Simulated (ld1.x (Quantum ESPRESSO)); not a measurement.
Varying the RRKJ potential for barium

Base potential:

* Element: Ba (Z = 56)
* Generator: ld1.x (Quantum ESPRESSO) 7.5
* Type: norm-conserving RRKJ (Kleinman–Bylander form)
* Functional: PBE
* Relativity: scalar-relativistic
* Frozen core: [Kr] 4d10
* Valence charge: 10
* Reference configuration: 5s2 5p6 5d0 6s2 6p0
* Partial waves: 5p (bound): rc 2.55 bohr; 5d (bound, empty): rc 3.95 bohr; 5s (bound): rc 2.60 bohr
* Local potential: the s channel
* Core correction: a·sin(br)/r model core inside 1.70 bohr
* rho0: 0.01

Occupied shells without a wave of their own: 6s. They enter only through the test configuration that unscreens the potential, and ld1.x also counts them in the model core charge.

Cutoffs, loose and tight: the cutoffs (Ry, on a coarse ladder) from which the occupation-weighted sum of valence levels, in a spherical-Bessel basis at the reference potential, stays within 10 and 1 mRy of its value at 400 Ry. They do not see the model core or the augmentation charge, which bear on the density cutoff. Test errors are all-electron minus pseudo excitation energies from the reference, over the configurations 5s2 5p6 5d0 6s1 6p0; 5s2 5p6 5d0 6s0 6p0; 5s2 5p6 5d0 6s1.5 6p0; 5s2 5p6 5d0 6s1 6p1; 5s2 5p5 5d0 6s2 6p0; 5s1 5p6 5d0 6s2 6p0; 5s2 5p6 5d0.5 6s1.5 6p0. A dash means not determined; rows that change the core or the reference have their own tests.

With those shells counted twice in exchange and correlation these files are broken, and their errors move erratically; no question is asked of them.

Cutoffs are not given where the Bessel-basis levels miss the radial ones by over 6 mRy, ghosts where they miss by over 20 mRy; a channel whose overlap is not positive is not tested.

```tsv
change	outcome	cutoff, loose	cutoff, tight	bound ghosts	largest test error (meV)
base	generated, misses its reference levels by 0.68 eV	21 Ry	30 Ry	none	no test is counted, since the test run did not reproduce the reference configuration
all radii but the core radius scaled by about 0.77 (s 2.00, p 1.96, d 3.04 bohr)	failed: compute_phi: phi has nodes before r_c	–	–	–	–
all radii but the core radius scaled by about 0.82 (s 2.14, p 2.10, d 3.26 bohr)	generated, misses its reference levels by 0.16 eV	35 Ry	50 Ry	none	no test is counted, since the test run did not reproduce the reference configuration
all radii but the core radius scaled by about 0.91 (s 2.36, p 2.32, d 3.60 bohr)	generated, misses its reference levels by 0.35 eV	25 Ry	40 Ry	none	no test is counted, since the test run did not reproduce the reference configuration
all radii but the core radius scaled by about 0.96 (s 2.50, p 2.44, d 3.80 bohr)	generated, misses its reference levels by 0.58 eV	21 Ry	35 Ry	none	no test is counted, since the test run did not reproduce the reference configuration
all radii but the core radius scaled by about 1.05 (s 2.72, p 2.66, d 4.14 bohr)	failed: run_pseudo: Errors in PS-KS equation	–	–	–	–
all radii but the core radius scaled by about 1.10 (s 2.86, p 2.80, d 4.36 bohr)	generated, misses its reference levels by 0.98 eV	–	–	none	no test is counted, since the test run did not reproduce the reference configuration
all radii but the core radius scaled by about 1.17 (s 3.04, p 2.98, d 4.60 bohr)	failed: run_pseudo: Errors in PS-KS equation	–	–	–	–
all radii but the core radius scaled by about 1.24 (s 3.22, p 3.16, d 4.90 bohr)	failed: run_pseudo: Errors in PS-KS equation	–	–	–	–
all radii but the core radius scaled by about 1.29 (s 3.36, p 3.30, d 5.12 bohr)	failed: run_pseudo: Errors in PS-KS equation	–	–	–	–
all radii but the core radius scaled by about 1.37 (s 3.56, p 3.48, d 5.40 bohr)	generated, misses its reference levels by 2.27 eV	–	–	not determined	no test is counted, since the test run did not reproduce the reference configuration
```

Reading the sweep of the scale of all radii but the core radius (base = 1) (base included, trends over the rows without a ghost): The loose cutoff falls from 35 Ry at 0.82 to 21 Ry at 1. A larger radius leaves more room for a smooth pseudo-wave, so fewer plane waves are needed; a smaller one forces it to follow the all-electron wave where it bends sharply. The generation fails at 0.77, 1.05, 1.17, 1.24, 1.29.

Time and hardware: 11 timed runs behind this (5 unconverged or failed) lasted 0.66 to 5.9 s of wall time each (median 3.5 s), on one thread (processor not recorded).
